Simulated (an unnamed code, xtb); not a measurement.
Two isomers of C3H7FSi

Structure X: `C=C(C)[SiH2]F`, a singlet. Structure Y: `C=CC[SiH2]F`, a singlet. Both are isolated molecules in the gas phase, relaxed with PBE0-D3(BJ)/def2-SVP; each stands in its lowest conformer found.

**Question.** Estimate which is lower in electronic energy at CCSD(T)/def2-SVP + ΔMP2/def2-TZVPP, and by roughly how much.

**Answer.** Too close to call at this level: CCSD(T)/def2-SVP + ΔMP2/def2-TZVPP gives E(Y) − E(X) = +0.04 kcal/mol.

The same difference at several levels:

| level | geometry | E(Y) − E(X) (kcal/mol) | departure from the last row (kcal/mol) | job, with rough time for the two |
| --- | --- | --- | --- | --- |
| GFN2-xTB | GFN2-xTB | +1.16 | +1.11 | optimisation |
| HF/STO-3G | GFN2-xTB | +1.34 | +1.29 | single point, 0.32 s |
| r2SCAN-D4/def2-SVP | GFN2-xTB | +1.03 | +0.98 | single point, 4.1 s |
| PBE0-D3(BJ)/def2-SVP | PBE0-D3(BJ)/def2-SVP | +0.50 | +0.45 | optimisation, 56 s |
| HF/def2-SVP | PBE0-D3(BJ)/def2-SVP | +0.93 | +0.89 | part of the CCSD(T) run |
| MP2/def2-SVP | PBE0-D3(BJ)/def2-SVP | +0.78 | +0.74 | part of the CCSD(T) run |
| CCSD(T)/def2-SVP | PBE0-D3(BJ)/def2-SVP | +0.89 | +0.84 | single point |
| CCSD(T)/def2-SVP + ΔMP2/def2-TZVPP | PBE0-D3(BJ)/def2-SVP | +0.04 |  | single point, 37 s |

As drawn, both hold the same kinds of bond in the same numbers. Structure X has 1 methyl group, Y 0.

The largest departure from CCSD(T)/def2-SVP + ΔMP2/def2-TZVPP is that of HF/STO-3G, 1.29 kcal/mol. The last row adds to CCSD(T) the change of the MP2 difference between the two basis sets, here −0.84 kcal/mol.

With harmonic frequencies from PBE0-D3(BJ)/def2-SVP (ideal gas, rigid rotor, one conformer each, 298.15 K, 1 atm): on the last row, ΔE + ΔZPE = +0.04, ΔH = +0.02, ΔG = −0.28 kcal/mol.

The correlated steps freeze 9 core orbitals. Mirror images aren't counted in ΔG. Run with the unnamed code, xtb 6.7.1; the last row on 2 threads of Arm Neoverse V1 on a shared host.
